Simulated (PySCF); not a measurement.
A species of formula C7H13FO2 has this rotational fingerprint, computed with PBE0/pcSseg-1 in PySCF (dipole) on a GFN2-xTB geometry, gas phase:

| Property | Result |
| --- | --- |
| Rotational constants | A = 1846, B = 912.0, C = 680.6 MHz |
| Dipole components | \|μa\| = 1.66 D, \|μb\| = 1.25 D, \|μc\| = 0.66 D |
| Inertial defect | -85.36 u·Å² |
| κ | -0.60 |

Problem. Which structure is it? (One computed conformer of each.)
A. `[CH3:1][CH2:2][O:3][C@@H:4]1[CH2:5][C@H:6]1[C@@H:7]([F:8])[O:9][CH3:10]` with C1–C2–O3–C4 -69°, C2–O3–C4–C5 166°, C5–C6–C7–F8 32°, C6–C7–O9–C10 173°
B. `[CH3:1][CH2:2][C@@H:3]1[CH2:4][O:5][CH2:6][C@@H:7]([CH2:8][F:9])[O:10]1` with C1–C2–C3–C4 -172°, C6–C7–C8–F9 -80°, C2–C3–C4–O5 -175°, C3–C4–O5–C6 60°, C4–O5–C6–C7 -59°, O5–C6–C7–C8 -70°
C. `[CH3:1][CH2:2][O:3][C@@H:4]1[CH2:5][C@@H:6]1[C@@H:7]([F:8])[O:9][CH3:10]` with C1–C2–O3–C4 -75°, C2–O3–C4–C5 175°, C5–C6–C7–F8 67°, C6–C7–O9–C10 175°

Solution. A. It is CCO[C@@H]1C[C@H]1[C@@H](F)OC, an asymmetric top, point group C1. The candidates at the same level (rigid rotor, commonest isotopes):

```json
{"SMILES": "CC[C@@H]1COC[C@@H](CF)O1", "A (MHz)": "2003", "B (MHz)": "902.2", "C (MHz)": "696.1", "μa (D)": "1.96", "μb (D)": "0.37", "μc (D)": "0.08", "Δ (u·Å²)": "-86.51", "point group": "C1", "rotor": "asymmetric top"}
{"SMILES": "CCO[C@@H]1C[C@@H]1[C@@H](F)OC", "A (MHz)": "1661", "B (MHz)": "1056", "C (MHz)": "714.6", "μa (D)": "1.23", "μb (D)": "1.59", "μc (D)": "0.51", "Δ (u·Å²)": "-75.57", "point group": "C1", "rotor": "asymmetric top"}
{"SMILES": "CCO[C@@H]1C[C@H]1[C@@H](F)OC", "A (MHz)": "1846", "B (MHz)": "912.0", "C (MHz)": "680.6", "μa (D)": "1.66", "μb (D)": "1.25", "μc (D)": "0.66", "Δ (u·Å²)": "-85.36", "point group": "C1", "rotor": "asymmetric top"}
```

`CC[C@@H]1COC[C@@H](CF)O1` has A 9 % too high; `CCO[C@@H]1C[C@@H]1[C@@H](F)OC` has B 16 % too high. No structure here is proved a minimum.

Timing: 3 timed runs behind this (PBE0/pcSseg-1 NMR shielding; inputs of 23 atoms) took 50 to 69 s of wall time each, on one thread of Arm Neoverse V1 or Intel Xeon Platinum 8375C (where recorded). Some hosts were shared, so the times are rough.
